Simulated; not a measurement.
The numbers below are computed, except where a source is named.
Question: Isoelectronic series with 68 electrons, all held in the configuration [Xe] 4f12 6s2, which need not be the ground one along the series. Level of theory: scalar-relativistic Kohn-Sham, BLYP, spin-polarised, spherical densities, point nucleus; open shells are filled with parallel spins first (spin-orbit coupling, left out, can overturn this in heavy ions) (a radial shooting solver on a logarithmic mesh with Libxc functionals). Total energies (hartree) and orbital eigenvalues (eV):

ion    E (hartree)    4f down      4f up
Er     -13087.2614    -2.1275    -3.6217
Tm+    -13568.0008   -17.2976   -18.9084
Yb2+   -14059.3404   -36.2029   -37.9278
Lu3+   -14561.3149   -58.0503   -59.8838
Hf4+   -15073.9802   -82.4982   -84.4359
Ta5+   -15597.4044  -109.3455  -111.3839
W6+    -16131.6647  -138.4567  -140.5930
Re7+   -16676.8457  -169.7336  -171.9653
Os8+   -17233.0384  -203.1016  -205.4269
Ir9+   -17800.3400  -238.5025  -240.9194
Pt10+  -18378.8532  -275.8892  -278.3965
Au11+  -18968.6868  -315.2237  -317.8199
Hg12+  -19569.9548  -356.4742  -359.1582
Tl13+  -20182.7773  -399.6141  -402.3848
Pb14+  -20807.2801  -444.6207  -447.4774
Bi15+  -21443.5950  -491.4747  -494.4164
Po16+  -22091.8602  -540.1593  -543.1853
At17+  -22752.2203  -590.6598  -593.7695
Fr19+  -24109.8389  -697.0589  -700.3342
Ra20+  -24807.4225  -752.9360  -756.2932
Ac21+  -25517.7523  -810.5857  -814.0245
Th22+  -26241.0114  -870.0000  -873.5198

Estimate the row of Rn18+.

Answer: E (hartree) -23424.8270; 4f down -642.9635; 4f up -646.1562.

Timing: 23 timed runs behind this needed 0.28 to 3.5 s of wall time each (median 0.3 s), on one thread of Arm Neoverse V2. The hosts were shared with other jobs.
